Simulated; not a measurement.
A set of 12 reactions (carbene extrusion), with CCSD(T)/CBS values in kJ/mol:

| reaction | ΔE |
| --- | --- |
| `CC1CBC1` → `B1CCC1` + `[CH2]` (triplet) | 442.5 |
| `C[SiH](F)SS` → `[CH2]` (triplet) + `F[SiH2]SS` | 491.3 |
| `CCC(C)(O)CC` → `[CH2]` (triplet) + `CCC(O)CC` | 449.0 |
| `C=[C]([GaH2])OC` → `[CH2]` (triplet) + `C=[C](O)[GaH2]` | 397.7 |
| `C[N+](C)(C)[AlH3-]` → `C[NH+](C)[AlH3-]` + `[CH2]` (triplet) | 422.6 |
| `C[SiH2]CC=O` → `C[SiH2]C=O` + `[CH2]` (triplet) | 483.0 |
| `[NH2][GaH][CH2][SiH3]` → `[CH2]` (triplet) + `[NH2][GaH][SiH3]` | 460.8 |
| `CCC(C)(O)CC` → `[CH2]` (triplet) + `CCC(C)(C)O` | 435.1 |
| `C[SiH2]C(=N)Cl` → `[CH2]` (triplet) + `N=C([SiH3])Cl` | 484.8 |
| `CB[SiH2]OC` → `B[SiH2]OC` + `[CH2]` (triplet) | 483.9 |
| `C/C=C/[SiH2]N` → `C=C[SiH2]N` + `[CH2]` (triplet) | 451.3 |
| `Cc1ccccc1C(=O)O` → `[CH2]` (triplet) + `O=C(O)c1ccccc1` | 434.8 |

Calculated with an electronic-structure code (gas phase, PBE0-D4/def2-TZVP geometries, no zero-point term in ΔE). CCSD(T)/CBS adds triple-zeta CCSD(T) − MP2 to the extrapolated MP2 energy (def2 sets, frozen cores). This one scheme is used for every species. Functionals use def2-TZVPP. Triplets are unrestricted, without spin–orbit coupling. For Ga outer-core shells are correlated without core-valence functions, which leaves a few kJ/mol of doubt a bond. Scalar relativity is left out up to krypton. One conformer a species, not always the lowest.

Q: Give the mean, mean absolute and largest difference (level minus CCSD(T)/CBS, kJ/mol) for: PBE-D4, PBE0-D4, ωB97X-V, ωB97M-V, B2PLYP, PBE, r2SCAN, MP2/def2-TZVPP, SCS-MP2/def2-TZVPP, CCSD(T)/def2-TZVPP, HF/def2-QZVPP, MP2/def2-QZVPP, MP2/CBS(def2), CCSD/CBS(def2). (Best estimate.)

A: The calculation gave: 
```csv
level,mean,mean absolute,largest
PBE-D4,4.4,6.1,13.5
PBE0-D4,-3.3,3.8,-13.8
ωB97X-V,10.2,10.2,14.9
ωB97M-V,2.8,2.8,5.2
B2PLYP,-11.7,11.7,-18.6
PBE,-3.9,5.6,-17.9
r2SCAN,-24.9,24.9,-32.3
MP2/def2-TZVPP,3.3,3.5,8.3
SCS-MP2/def2-TZVPP,1.9,2.5,6.1
CCSD(T)/def2-TZVPP,-11.2,11.2,-13.2
HF/def2-QZVPP,-150.9,150.9,-164.6
MP2/def2-QZVPP,9.7,9.7,16.0
MP2/CBS(def2),14.5,14.5,21.5
CCSD/CBS(def2),-11.7,11.7,-13.6
```

The largest T1 diagnostic in the set is 0.015, for `[NH2][GaH][SiH3]` (customary mark 0.02).

CCSD(T)/CBS is a level of theory with its own doubt, and the functionals carry their triple-zeta basis error, so these figures describe this set and don't rank the functionals.

Wall times of runs on species here (3 to 21 atoms): PBE-D4/def2-TZVPP single point (24 runs), 0.5 to 8 s each on 2 to 4 threads, plus one NVIDIA H100 GPU for 5 of the runs; wB97X-V/def2-TZVPP single point (24 runs), 0.96 to 18 s each on 2 to 4 threads, plus one NVIDIA H100 GPU for 5 of the runs; MP2/def2-QZVPP single point (23 runs), 4.3 to 51 s each on 2 to 4 threads, plus one NVIDIA H100 GPU for 5 of the runs; PBE0-D4/def2-TZVP vibrational analysis (19 runs), 1.9 s to 5.3 min each on 2 to 4 threads, plus one NVIDIA H100 GPU for one of the runs. They ran on various AMD EPYC, Arm Neoverse and Intel Xeon processors (where recorded). Some hosts and some GPUs were shared with other jobs. The program was a development build.
